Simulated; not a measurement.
Computed with an electronic-structure code on PBE0-D4/def2-TZVP structures; ΔE is electronic, products minus reactants. CCSD(T)/CBS is the MP2 limit (def2-TZVPP, def2-QZVPP) plus CCSD(T) − MP2 in def2-TZVPP, frozen cores. DFT in def2-TZVPP. For As outer-core shells are correlated without core-valence functions, which leaves a few kJ/mol of doubt a bond. Scalar relativity is left out up to krypton. One conformer a species, not always the lowest.

`BC(F)C[SiH3]` + `[AsH3]` → `[SiH3][AsH2]` + `BC(C)F`  (ligand exchange at the Si–C bond)

CCSD(T)/CBS gives -37.4 kJ/mol.

(1) Another level gave -41.6 kJ/mol. Which?
A. PBE/def2-TZVPP
B. B97M-V/def2-TZVPP
C. LDA (SPW92)/def2-TZVPP
D. HF/def2-TZVPP

Largest T1 diagnostic among the species: 0.012.

## Answers

(1) A. PBE -41.6, B97M-V -34.9, HF/def2-TZVPP -48.0, LDA (SPW92) -29.0 kJ/mol.

At CCSD(T), def2-SVP lies +9.5 kJ/mol from the extrapolated value and def2-TZVPP +2.9 kJ/mol. The D4 term adds +4.0 kJ/mol with B3LYP and +2.4 kJ/mol with PBE0; it sums over pairs of atoms, weighted by their polarisabilities, and B3LYP, whose exchange is more repulsive, gets the larger term. Leaving LDA and LC-ωPBE aside and taking each functional with its dispersion term where it has one, the values, not all of them listed here, spread over 7.3 kJ/mol, from HSE06-D4 to ωB97M-V. LDA lies +12.6 kJ/mol from PBE without D4.

B3LYP here is the variant with VWN-RPA as its local correlation; programs differ in this.

CCSD(T)/CBS has its own doubt, a few kJ/mol and more with outer-core shells, so smaller differences from it don't rank the levels.

Wall times of runs on species here (4 to 13 atoms): PBE0-D4/def2-TZVPP single point (4 runs), 0.35 to 6.5 s each on 2 to 4 threads; B97M-V/def2-TZVPP single point (4 runs), 1 to 19 s each on 2 to 4 threads; PBE0-D4/def2-TZVP relaxation (4 runs), 1.4 to 96 s each on 2 to 4 threads; CCSD(T)/def2-QZVPP single point, 2.5 min on 2 threads. They ran on Arm Neoverse V1 or Arm Neoverse V2 (where recorded). Some hosts were shared, so the times are rough. The program was a development build.
